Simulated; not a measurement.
Values are calculated unless marked as measured or tabulated.
Species: Sg IV. Configuration: [Rn] 5f14 6d3 (the NIST ground configuration). Level of theory: scalar-relativistic Kohn-Sham, PBE, spin-polarised, spherical densities, point nucleus; open shells are filled with parallel spins first (spin-orbit coupling, left out, can overturn this in heavy ions) (a radial shooting solver on a logarithmic mesh with Libxc functionals).

Normalised radial functions P(r) = r R(r), r in bohr:

| r | 6p up | 5f up | 6d down |
|---|---|---|---|
| 0.0004734 | 0.0014 | 0.0000 | 0.0000 |
| 0.000747 | 0.0027 | 0.0000 | 0.0000 |
| 0.001169 | 0.0055 | 0.0000 | 0.0000 |
| 0.001845 | 0.0110 | 0.0000 | 0.0001 |
| 0.00291 | 0.0217 | 0.0000 | 0.0003 |
| 0.004592 | 0.0418 | 0.0000 | 0.0010 |
| 0.007187 | 0.0764 | 0.0001 | 0.0030 |
| 0.01134 | 0.1294 | 0.0006 | 0.0091 |
| 0.01789 | 0.1869 | 0.0029 | 0.0259 |
| 0.028 | 0.1933 | 0.0128 | 0.0645 |
| 0.04418 | 0.0559 | 0.0512 | 0.1322 |
| 0.0697 | -0.2047 | 0.1693 | 0.1830 |
| 0.11 | -0.2122 | 0.4184 | 0.0816 |
| 0.1721 | 0.2456 | 0.6477 | -0.1819 |
| 0.2716 | 0.2271 | 0.3686 | -0.1748 |
| 0.4285 | -0.5015 | -0.5731 | 0.2777 |
| 0.6707 | -0.0454 | -1.1792 | 0.2407 |
| 1.058 | 0.9542 | -0.8713 | -0.4578 |
| 1.669 | 0.7692 | -0.3332 | -0.8025 |
| 2.634 | 0.1952 | -0.0628 | -0.5258 |
| 4.123 | 0.0135 | -0.0044 | -0.1439 |
| 6.505 | 0.0001 | -0.0001 | -0.0111 |

6p up: eigenvalue -68.607 eV, 4 radial nodes at r = 0.0490, 0.139, 0.313, 0.683 bohr, <r> = 1.36 bohr, 90 % of the charge inside 1.95 bohr. 5f up: eigenvalue -57.733 eV, 1 radial node at r = 0.332 bohr, <r> = 0.863 bohr, 90 % of the charge inside 1.34 bohr. 6d down (empty): eigenvalue -27.772 eV, 3 radial nodes at r = 0.128, 0.329, 0.798 bohr, <r> = 1.97 bohr, 90 % of the charge inside 2.94 bohr.

The run behind this took 0.4 s of wall time on one thread (processor not recorded).
